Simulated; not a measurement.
Values are calculated unless marked as measured or tabulated.
The dubnium ion Db+, 104 electrons, occupied as [Rn] 5f14 6d2 7s2 (the NIST ground configuration). Code: a radial shooting solver on a logarithmic mesh with Libxc functionals. Model: Dirac Kohn-Sham, LDA (Slater exchange, Perdew-Wang correlation), spin-unpolarised, spherical densities, point nucleus; open shells are shared between the two j in proportion to 2j + 1.

Radial electron density D(r) = 4 pi r^2 rho(r):

```
   r/bohr * D(r) (the largest magnitude, 209, reaches the edge; | marks zero)
 0.002862 |                                  *
 0.003358 |                                     *
 0.003973 |                                         *
 0.004662 |                                           *
 0.005471 |                                             *
 0.006472 |                                              *
 0.007595 |                                              *
 0.008984 |                                            *
  0.01054 |                                          *
  0.01237 |                                        *
  0.01464 |                                       *
  0.01718 |                                        *
  0.02016 |                                           *
  0.02384 |                                               *
  0.02798 |                                                    *
  0.03283 |                                                      *
  0.03884 |                                                     *
  0.04558 |                                                 *
  0.05392 |                                             *
  0.06327 |                                            *
  0.07425 |                                                *
  0.08784 |                                                     *
   0.1031 |                                                      *
    0.121 |                                                 *
   0.1431 |                                        *
   0.1679 |                                    *
   0.1986 |                                      *
   0.2331 |                                         *
   0.2735 |                                      *
   0.3236 |                           *
   0.3797 |                   *
   0.4456 |               *
   0.5271 |               *
   0.6186 |              *
    0.726 |            *
   0.8588 |         *
    1.008 |      *
    1.192 |    *
    1.399 |  *
    1.642 | *
    1.942 |*
    2.279 |*
    2.674 |*
    3.164 *
    3.713 *
    4.357 *
    5.154 *
    6.048 *
    7.154 *
    8.396 *
```

D(r) has 5 maxima, at r = 0.00658, 0.0342, 0.0982, 0.235, 0.536 bohr, and minima at 0.0149, 0.0603, 0.171, 0.479 bohr, inside which lie 2.18, 10.68, 30.39, 63.98 electrons.

The run behind this needed 0.26 s of wall time on one thread of Arm Neoverse V2. The host was shared, so the time is rough.
